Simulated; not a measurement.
Species: the rhenium ion Re4+. Configuration: [Xe] 4f14 5d3. Method: scalar-relativistic Kohn-Sham, RPBE, spin-polarised, spherical densities, finite nucleus; open shells are filled with parallel spins first (spin-orbit coupling, left out, can overturn this in heavy ions); Fermi nuclear charge, rms radius 5.3698 fm; computed with a radial shooting solver on a logarithmic mesh with Libxc functionals.

Local quantities along the radius. ELF = 1/(1 + alpha^2) is the electron localisation function; alpha = (tau - tau_W)/tau_unif compares the Pauli kinetic energy density with that of the uniform gas (summed over spins). tau is taken from the large components.

```
   r/bohr * ELF (the largest magnitude, 0.999, reaches the edge; | marks zero)
 0.001362 |                                                      *
 0.001816 |                                                      *
 0.002403 |                                                      *
 0.003205 |                                                      *
 0.004274 |                                                      *
 0.005656 |                                                      *
 0.007543 |                                                     *
  0.01006 |                                                    *
  0.01331 |                                               *
  0.01775 |                                *
  0.02368 |                  *
  0.03133 |                    *
  0.04179 |                                  *
  0.05574 |                                        *
  0.07375 |                               *
  0.09836 |                  *
   0.1312 |                             *
   0.1736 |                                       *
   0.2315 |                       *
   0.3063 |                 *
   0.4086 |                                     *
   0.5449 |                                  *
    0.721 |                   *
   0.9616 |                        *
    1.283 |                                  *
    1.697 |                          *
    2.263 |         *
    3.019 | *
    3.994 *
    5.327 *
```

On this mesh the ELF has minima near r = 0.027, 0.098, 0.27, 0.83 bohr, which separate the shells, and maxima near 0.056 (0.74), 0.17 (0.72), 0.47 (0.71), 1.3 (0.64).

Self-consistent cycle (total energy in hartree, residual of the potential): 1: -16647.07675, 2e+01; 2: -16678.69214, 1e+01; 3: -16686.32880, 1e+00; 4: -16686.25177, 2e+00; 5: -16686.62667, 2e-01; 6: -16686.63617, 6e-02; 7: -16686.63637, 4e-02; 8: -16686.63658, 4e-03; 9: -16686.63659, 4e-04; 10: -16686.63659, 1e-04; 11: -16686.63659, 8e-06; 12: -16686.63659, 2e-06; 13: -16686.63659, 6e-08; 14: -16686.63659, 3e-08; 15: -16686.63659, 1e-08.

The run behind this took 0.25 s on one thread (processor not recorded).
